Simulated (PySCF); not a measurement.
Screening by computed properties: pick the candidate that meets the target.

All species are isolated and taken at one optimised geometry, non-relativistic unless stated. Electronic properties by PySCF.

The conformers computed, where there is a choice (atom-mapped SMILES and torsion angles):
- `[CH3:1]/[CH:2]=[C:3](/[Cl:4])[CH2:5][Cl:6]`: C2–C3–C5–Cl6 74°
- `[CH2:1]=[CH:2][C@@:3]([F:4])([CH2:5][O:6][CH3:7])[C:8](=[O:9])[Cl:10]`: C1–C2–C3–F4 -2°, C2–C3–C5–O6 168°, C3–C5–O6–C7 179°, C2–C3–C8–O9 -58°
- `[SiH3:1][NH:2][CH2:3][CH2:4][CH:5]([SiH3:6])[SiH3:7]`: Si1–N2–C3–C4 -80°, N2–C3–C4–C5 -175°, C3–C4–C5–Si6 -61°
- `[CH3:1][SiH2:2][CH:3]([NH:4][SiH3:5])[SiH2:6][CH3:7]`: C1–Si2–C3–N4 54°, Si2–C3–N4–Si5 -136°, Si2–C3–Si6–C7 61°
- `[CH3:1][O:2][Si@@H:3]([CH2:4][C:5]#[N:6])[SiH2:7][NH2:8]`: C1–O2–Si3–C4 -179°, O2–Si3–C4–C5 169°, O2–Si3–Si7–N8 -168°, H–N8–Si7–Si3 56°, H–N8–Si7–Si3 -79°
- `[CH2:1]=[C:2]([CH3:3])[C@@H:4]1[CH2:5][NH:6]1`: C1–C2–C4–C5 42°
- `[CH2:1]=[N:2][SiH2:3][Si@H:4]([N:5]=[CH2:6])[O:7][CH3:8]`: C1–N2–Si3–Si4 -116°, N2–Si3–Si4–N5 -118°, Si3–Si4–N5–C6 100°, Si3–Si4–O7–C8 166°

Problem. Wanted: dipole moment between 0.8 D and 3 D (PBE0/pcSseg-1) and HOMO–LUMO gap below 7 eV (PBE0/pcSseg-1), at GFN2-xTB geometries. Which candidate meets both?
A. `C(=C\C)(/Cl)CCl`
B. `C([SiH3])(CCN[SiH3])[SiH3]`
C. `C=C[C@@](F)(COC)C(=O)Cl`
D. `[SiH2](C)C(N[SiH3])[SiH2]C`
E. `CO[Si@@H](CC#N)[SiH2]N`

Solution. A. Computed values:
```
                   species  dipole moment  HOMO–LUMO gap
[SiH2](C)C(N[SiH3])[SiH2]C         0.42 D        6.61 eV
C([SiH3])(CCN[SiH3])[SiH3]         1.12 D        7.21 eV
           C(=C\C)(/Cl)CCl         2.33 D        6.49 eV
   C=C[C@@](F)(COC)C(=O)Cl         3.50 D        6.73 eV
    CO[Si@@H](CC#N)[SiH2]N         3.86 D        6.21 eV
```

Problem. Wanted: HOMO energy below -7.6 eV (PBE0/pcSseg-1) and smallest rotational constant below 2 GHz (GFN2-xTB), at GFN2-xTB geometries. Which candidate meets both?
A. `C=N[SiH2][Si@H](N=C)OC`
B. `C=C[C@@](F)(COC)C(=O)Cl`
C. `C/C=C(/Cl)CCl`
D. `C=C(C)[C@@H]1CN1`

Solution. B. Computed values:
```csv
species,HOMO energy,smallest rotational constant
C=C[C@@](F)(COC)C(=O)Cl,-7.97 eV,0.729 GHz
C/C=C(/Cl)CCl,-7.26 eV,1.108 GHz
C=N[SiH2][Si@H](N=C)OC,-6.84 eV,0.669 GHz
C=C(C)[C@@H]1CN1,-6.54 eV,2.241 GHz
```

Timing: 7 timed runs behind this (PBE0/pcSseg-1 NMR shielding; inputs of 12 to 22 atoms) needed 18 s to 3.4 min of wall time each (median 65 s), on one thread of Arm Neoverse N1 or Intel Xeon at 2.5 GHz (where recorded). Some hosts were shared, so the times are rough.
